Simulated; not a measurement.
`C#[C][In]([CH3])[CH3]` + HI → `C#[C][In]([CH3])[I]` + CH₄ at 500 K and 1 bar (ligand exchange at the In–C bond).

Gas-phase electronic energies from the program, PBE0-D4/def2-TZVP geometries. CBS: MP2 limit from def2 TZ/QZ plus the TZ coupled-cluster correction, frozen cores. This one scheme is used for every species. def2 core potentials past Kr. For I, In outer-core shells are correlated without core-valence functions, which leaves a few kJ/mol of doubt a bond.

```
                species  CCSD(T)/CBS energy (Eh)  H − E (kJ/mol)  S (J/(mol·K))
`C#[C][In]([CH3])[CH3]`               -346.17122           289.9          488.1
                     HI               -298.03592            28.6          221.6
  `C#[C][In]([CH3])[I]`               -603.81525           193.3          481.1
                    CH₄                -40.46206           135.6          206.8
```

H − E and S are ideal-gas, rigid-rotor, harmonic terms from PBE0-D4/def2-TZVP, for one conformer and one mirror image of each species. 1 Eh = 2625.50 kJ/mol, R = 8.31446 J/(mol·K).

Q: By hand: ΔE, ΔH, ΔS and ΔG.

A: ΔE = (-603.81525) + (-40.46206) − (-346.17122) − (-298.03592) = -0.07017 Eh = -184.2 kJ/mol. Δ(H − E) = 193.3 + 135.6 − 289.9 − 28.6 = 10.4, so ΔH = -173.8 kJ/mol. ΔS = 481.1 + 206.8 − 488.1 − 221.6 = -21.8 J/(mol·K). ΔG = -173.8 − 500 × (-21.8)/1000 = -162.9 kJ/mol.

Q: By hand: the equilibrium constant, and the temperature at which ΔG would vanish if ΔH and ΔS stayed fixed.

A: log₁₀ K = −ΔG/(RT ln 10) = 17.0. ΔG = 0 at ΔH/ΔS = 7972 K, far beyond where these terms or the molecules hold.

ΔH outweighs TΔS. A doubt of 5 kJ/mol in ΔE shifts log₁₀ K by 0.5 here. Other conformers and mirror images would add mixing entropy, several J/(mol·K) or more a flexible species. Modes under 60 cm⁻¹, often nearly free rotors, make the harmonic entropy too high. These are equilibria of isolated gas molecules and say nothing of rates. Largest T1 diagnostic: 0.013 (customary marks: 0.02 for closed shells, 0.045 for open ones).

Wall-clock times of runs on species here (2 to 12 atoms): PBE0-D4/def2-TZVP relaxation (4 runs), 0.85 s to 2.4 min each; PBE0-D4/def2-TZVP vibrational analysis (4 runs), 1.7 s to 3.6 min each. They ran on 2 to 4 threads of Arm Neoverse V2 (where recorded). Some hosts were shared, and the program was a development build.
